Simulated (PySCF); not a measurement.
Computed spectra and the visible range. Vertical TDDFT excitations of isolated species (PySCF; the level stands beside each; core orbitals frozen in the response), one conformer each, no solvent.

1. `C#Cc1ncnnc1`
2. `C#CC1=CN=NN=C1`
3. `N#Cc1sc(=S)sc1S`
4. `c1cnsn1`
5. `C[S][Cu]<-[NH3]`
6. `C=COC(=O)COC(F)F`

**Question.** For which of them does the calculation put a singlet between 380 and 750 nm?

**Answer.** 1, 2, 3 and 5.

1. (CAM-B3LYP/def2-SVPD on a GFN2-xTB geometry) 404 nm (f 0.004); 316 nm (f 0.000); 243 nm (f 0.000); 239 nm (f 0.286); 232 nm (f 0.000). S1 lies in the visible range (380 to 750 nm), at 404 nm, f = 0.0039; light of that wavelength is violet, and its complementary colour is yellow-green; a Tamm–Dancoff triplet lies at 519 nm, without intensity as long as spin–orbit coupling is left out.
2. (PBE0/def2-SVPD on a GFN2-xTB geometry) 398 nm (f 0.003); 341 nm (f 0.000); 332 nm (f 0.000); 290 nm (f 0.005); 239 nm (f 0.000). S1 lies in the visible range (380 to 750 nm), at 398 nm, f = 0.0025; light of that wavelength is violet, and its complementary colour is yellow-green; a Tamm–Dancoff triplet lies at 542 nm, without intensity as long as spin–orbit coupling is left out.
3. (PBE0/def2-SVPD on a GFN2-xTB geometry) 414 nm (f 0.000); 338 nm (f 0.127); 317 nm (f 0.069); 316 nm (f 0.005); 303 nm (f 0.000). S1 lies in the visible range (380 to 750 nm), at 414 nm, dark in the vertical dipole picture (f under 0.0005); light of that wavelength is violet, and its complementary colour is yellow-green; a Tamm–Dancoff triplet lies at 519 nm, without intensity as long as spin–orbit coupling is left out.
4. (wB97X-D/def2-SVPD on a GFN2-xTB geometry) 243 nm (f 0.000); 217 nm (f 0.164); 200 nm (f 0.004); 188 nm (f 0.000); 183 nm (f 0.024).
5. (PBE0/def2-SVPD on a PBE0-D3(BJ)/def2-SVP geometry) 393 nm (f 0.006); 307 nm (f 0.000); 304 nm (f 0.054); 267 nm (f 0.078); 255 nm (f 0.036). S1 lies in the visible range (380 to 750 nm), at 393 nm, f = 0.0056; light of that wavelength is violet, and its complementary colour is yellow-green; a Tamm–Dancoff triplet lies at 407 nm, without intensity as long as spin–orbit coupling is left out.
6. (PBE0/def2-SVPD on a PBE0-D3(BJ)/def2-SVP geometry) 215 nm (f 0.001); 202 nm (f 0.325); 173 nm (f 0.032); 169 nm (f 0.003); 165 nm (f 0.219).

Wall-clock times: TDDFT wB97X-D/def2-SVPD (7 atoms), 8.8 s; TDDFT CAM-B3LYP/def2-SVPD (11 atoms), 38 s; TDDFT PBE0/def2-SVPD (4 runs, 10 to 16 atoms), 24 s to 3.2 min each. They ran on one thread of various Intel Xeon processors (where recorded). This isn't a like-for-like benchmark. Some hosts were shared with other jobs, which can slow a run.
